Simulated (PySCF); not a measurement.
Isomers of C6H5N, mass 91.042 u with the commonest isotopes. Level of theory: wB97X-D/def2-SVPD in PySCF (dipole) on a GFN2-xTB geometry, gas phase. One conformer each, none proved a minimum here; rigid rotors.

Question: Order these by rotational constant B, smallest first.
A. `CC#C/C=C/C#N`
B. `[CH2:1]=[C:2]=[CH:3]/[CH:4]=[CH:5]/[C:6]#[N:7]` with C2–C3–C4–C5 180°
C. `[H]/N=C1/C=C(C#C)C1`

Answer: A (863.0 MHz), B (961.1 MHz), C (1516 MHz).

Question: Order these by radius of gyration √(Σ m r²/M), largest first.
A. `CC#C/C=C/C#N`
B. `[H]/N=C1/C=C(C#C)C1`
C. `[CH2:1]=[C:2]=[CH:3]/[CH:4]=[CH:5]/[C:6]#[N:7]` with C2–C3–C4–C5 180°
D. `C=C=C=C(C)C#N`

Answer: A (2.566 Å), C (2.468 Å), D (2.168 Å), B (2.020 Å).

Question: Order these by dipole moment, smallest first.
A. `[H]/N=C1/C=C(C#C)C1`
B. `[CH2:1]=[C:2]=[CH:3]/[CH:4]=[CH:5]/[C:6]#[N:7]` with C2–C3–C4–C5 180°
C. `N#C/C=C/C#CC`
D. `C(=C=C=C)(C)C#N`

Answer: A (2.55 D), D (4.45 D), B (5.29 D), C (5.61 D).

```
             SMILES  point group  Ia (u·Å²)  Ib (u·Å²)  Ic (u·Å²)      κ  μa (D)  μb (D)  μc (D)
      C=C=C/C=C/C#N           Cs      30.17     525.84     552.63  -0.99    5.11    1.37    0.01
[H]/N=C1/C=C(C#C)C1           Cs      39.70     333.37     369.87  -0.97    2.06    1.50    0.00
      C=C=C=C(C)C#N           Cs      98.50     331.06     426.43  -0.83    3.33    2.95    0.00
       CC#C/C=C/C#N            –      15.44     585.61     597.89  -1.00    5.58    0.55    0.01
```

Timing: 4 timed runs behind this (TDDFT wB97X-D/def2-SVPD; inputs of 12 atoms) needed 22 to 43 s of wall time each, on one thread of various Arm Neoverse processors (where recorded). Some hosts were shared with other jobs.
